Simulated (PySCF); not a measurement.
A failing input for O2Ru⁻

```python
from pyscf import gto, scf, mp

mol = gto.M(
    atom='Ru 0 0.0862 0; O 0 -0.275 1.6239; O 0 -0.275 -1.6239',
    basis='ano-rcc-vdzp',
    charge=-1,
    spin=2,
    verbose=4,
)
mf = scf.UHF(mol)
mf = mf.sfx2c1e()
mf = mf.newton()
mf.kernel()
mp.MP2(mf, frozen=16).kernel()
mf.dip_moment()
print('orbital energies (hartree):', [e[max(0, n-3):n+3].round(4) for e, n in zip(mf.mo_energy, mol.nelec)])
```

```bash
$ OMP_NUM_THREADS=1 python input.py
```

The log, shortened:

```
Traceback (most recent call last):
  File "input.py", line 3, in <module>
    mol = gto.M(
          ^^^^^^
  File "pyscf/gto/mole.py", line 119, in M
    mol.build(*args, **kwargs)
  File "pyscf/gto/mole.py", line 2604, in build
    self.nelec
  File "pyscf/gto/mole.py", line 2392, in nelec
    raise RuntimeError('Electron number %d and spin %d are not consistent\n'
RuntimeError: Electron number 61 and spin 2 are not consistent
Note mol.spin = 2S = Nalpha - Nbeta, not 2S+1
```

Task: Which setting is at fault, why, and what does a mended input give?

Result: The spin (2S) (2): the number of electrons and the number of unpaired electrons must both be even or both be odd. With this edit
```diff
-     spin=2,
+     spin=1,
```
the run finishes: E(SCF) = -4677.742997 Eh, 5 cycles, E(MP2) − E(SCF) = -0.94871 Eh, ⟨S²⟩ = 0.790.

The basis has no diffuse functions, which an anion needs. The dipole of an ion depends on the origin. No search for the lowest solution was made, and open d or f shells often end in a higher one.
